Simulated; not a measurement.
Reactions of C2H7GeN (`[CH3][GeH2][CH]=N`).

Computed with an electronic-structure code on PBE0-D4/def2-TZVP structures; ΔE is electronic, products minus reactants. CBS: MP2 limit from def2 TZ/QZ plus the TZ coupled-cluster correction, frozen cores. This one scheme is used for every species. Functionals use def2-TZVPP. B3LYP here is the variant with VWN-RPA as its local correlation; programs differ in this. For Ge outer-core shells are correlated without core-valence functions, which leaves a few kJ/mol of doubt a bond. Scalar relativity is left out up to krypton. One conformer a species, not always the lowest.

| reaction | ωB97M-V (kJ/mol) | B2PLYP (kJ/mol) | B3LYP-D4 (kJ/mol) | CCSD(T)/CBS(def2) (kJ/mol) |
| --- | --- | --- | --- | --- |
| `[CH3][GeH2][CH]=N` + CH₃OH → `COC=N` + `[CH3][GeH3]` | -37 | -38 | -38 | -27 |
| `[CH3][GeH2][CH]=N` + `C#CO` → `C#COC=N` + `[CH3][GeH3]` | -4 | -7 | -7 | 2 |
| `[CH3][GeH2][CH]=N` + `S[S][GeH3]` → `N=[CH][GeH2][SH]` + `C[S][GeH3]` | -43 | -44 | -42 | -42 |
| `[CH3][GeH2][CH]=N` + `CC(F)C(F)F` → `[CH3][GeH2][CH](F)F` + `CC(F)C=N` | 13 | 12 | 10 | 16 |
| `[CH3][GeH2][CH]=N` + H₂S → `[CH3][GeH2][SH]` + `C=N` | -66 | -68 | -67 | -65 |
| `[CH3][GeH2][CH]=N` + `BC` → `B[CH2][GeH2][CH3]` + `C=N` | -25 | -22 | -21 | -27 |
| `[CH3][GeH2][CH]=N` + `OC=S` → `[CH3][GeH2][O]C=S` + `C=N` | -56 | -62 | -60 | -57 |
| `[CH3][GeH2][CH]=N` + CH₃SH → `C[S][GeH2][CH3]` + `C=N` | -65 | -65 | -67 | -66 |

Largest T1 diagnostic: 0.018, for `OC=S`.

Wall-clock times of runs on species here (3 to 13 atoms): PBE0-D4/def2-TZVPP single point (21 runs), 0.25 to 11 s each on 2 to 4 threads; CCSD(T)/def2-TZVPP single point (21 runs), 0.3 s to 6 min each on 2 to 4 threads, plus one NVIDIA H100 GPU for one of the runs. They ran on various AMD EPYC, Arm Neoverse and Intel Xeon processors (where recorded). Some hosts and some GPUs were shared, so the times are rough. The program was a development build.
